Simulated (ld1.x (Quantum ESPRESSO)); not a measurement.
Logarithmic derivatives: bromine (Br), TM

bromine (Br), norm-conserving Troullier–Martins (Kleinman–Bylander form), made with ld1.x (Quantum ESPRESSO) 7.5 (LDA (PZ), scalar-relativistic). Core [Ar], reference 3d10 4s2 4p4 (charge +1). Waves: 4p (bound): rc 1.40 bohr; 3d (bound): rc 1.15 bohr; 4s (bound): rc 1.45 bohr. Local part: the s channel. Core correction: a·sin(br)/r model core, default radius (core density twice the valence density).

The phase is arctan(r·u′/u) with u = r·R(r), unwrapped; energies in Ry, scanned from -8 to 5 Ry. A pole is an energy at which the radial function vanishes at the test radius. The pseudo phase is shifted by a multiple of π to meet the all-electron one at the reference energy, and phase errors are pseudo minus all-electron; the curves can meet again beyond the range given. Levels narrower than the energy grid can be missing from the lists of poles.

| channel | radius (bohr) | reference energy (Ry) | poles, all-electron | poles, pseudo | unbroken range about the reference energy with phases within 0.05 rad | phase error 1 Ry above the reference energy (rad) |
| --- | --- | --- | --- | --- | --- | --- |
| s | 1.61 | -2.25 | 2.63 | 2.34 | the whole range | -0.002 |
| p | 1.61 | -1.30 | 4.69 | none | the whole range | +0.005 |
| d | 1.61 | -5.75 | -5.61 | -5.61 | below -1.8 | +0.010 |

Note: ghost state, extra bound levels that the all-electron valence spectrum of the same l lacks: p at -507.4 eV. A true bound ghost makes a file unfit for plane-wave use.

Phases in the s channel:

```
E (Ry)  all-electron  pseudo
 -8.00         1.264   1.260
 -7.52         1.244   1.241
 -7.04         1.221   1.217
 -6.56         1.193   1.189
 -6.08         1.157   1.153
 -5.60         1.112   1.108
 -5.12         1.052   1.047
 -4.64         0.968   0.964
 -4.16         0.846   0.841
 -3.68         0.656   0.652
 -3.20         0.354   0.351
 -2.72        -0.083  -0.084
 -2.24        -0.543  -0.543
 -1.76        -0.882  -0.883
 -1.28        -1.096  -1.098
 -0.80        -1.233  -1.237
 -0.32        -1.326  -1.331
  0.16        -1.393  -1.399
  0.64        -1.444  -1.451
  1.12        -1.483  -1.492
  1.60        -1.516  -1.527
  2.08        -1.544  -1.556
  2.56        -1.568  -1.582
  3.04        -1.589  -1.607
  3.52        -1.609  -1.629
  4.00        -1.627  -1.652
  4.48        -1.645  -1.675
  4.96        -1.662  -1.699
```

Time and hardware: the run behind this took 2.9 s (wall time) on one thread (processor not recorded).
